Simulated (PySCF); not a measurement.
Molecule: SMILES C=CC(=C)C(=C)CN, C$_{7}$H$_{11}$N.

Geometry (Å), atoms numbered from 1 in this order:
```xyz
19

C    -2.2197   -0.0631    1.0498
C    -2.0073   -0.0604   -0.2610
C    -0.7119   -0.2804   -0.8903
C    -0.5994   -0.4297   -2.2097
C     0.4867   -0.3262   -0.0132
C     1.0425   -1.4680    0.3554
C     0.9998    1.0322    0.3957
N     2.2119    0.9535    1.1908
H    -3.2015    0.0928    1.4634
H    -1.4218   -0.2337    1.7532
H    -2.8331    0.0914   -0.9449
H    -1.4578   -0.3951   -2.8601
H     0.3543   -0.6025   -2.6786
H     0.6407   -2.4137    0.0330
H     1.8982   -1.4944    1.0064
H     1.1173    1.6344   -0.5255
H     0.2320    1.5268    1.0011
H     2.9670    0.5648    0.6357
H     2.4922    1.8806    1.4911
```

Frames of a GFN2-xTB Langevin trajectory at 400 K; GIAO PBE0/pcSseg-1 shieldings in PySCF 2.14.0 with density-fitted response routines, gas phase, non-relativistic; equivalent atoms averaged within each frame.

Scale: ¹³C (σref 186.93), ¹H (σref 31.72) vs TMS; ¹⁵N (σref 267.73) vs NH3 (reference shieldings calculated alike). The references are static minima.

Q: How do the shifts (ppm) fluctuate along the trajectory?

A: 
```csv
time (fs),C5,C3,C2,C6,C4,C1,C7,N8,H11,H15
optimised geometry,158.9,160.5,145.6,117.7,123.5,125.1,52.3,34.9,6.65,5.76
250,160.9,159.0,145.1,121.5,121.2,114.6,57.0,43.8,6.45,6.40
425,164.1,161.3,145.6,120.9,118.5,122.3,49.2,41.5,6.88,5.85
625,154.2,169.6,147.3,117.5,118.2,124.4,50.9,41.2,6.84,6.47
800,160.0,157.3,148.3,127.4,125.1,130.3,56.0,59.5,7.17,6.45
1000,158.5,158.7,152.6,117.3,137.8,120.5,47.9,54.3,7.31,5.68
mean of frames,159.5,161.2,147.8,120.9,124.2,122.4,52.2,48.1,6.93,6.17
standard deviation,3.6,4.9,3.0,4.1,8.1,5.7,4.1,8.4,0.33,0.38
```

5 frames give an uncertainty of the mean of about the standard deviation over 2.2 at best, since frames this close in time may not be independent; classical motion lacks zero-point vibration, and the reference would need the same averaging.

Cost: 6 timed runs behind this (PBE0/pcSseg-1 NMR shielding; inputs of 19 atoms) took 26 to 35 s of wall time each (median 27 s), on one thread of Arm Neoverse V1. The hosts were shared with other jobs, which can slow a run.
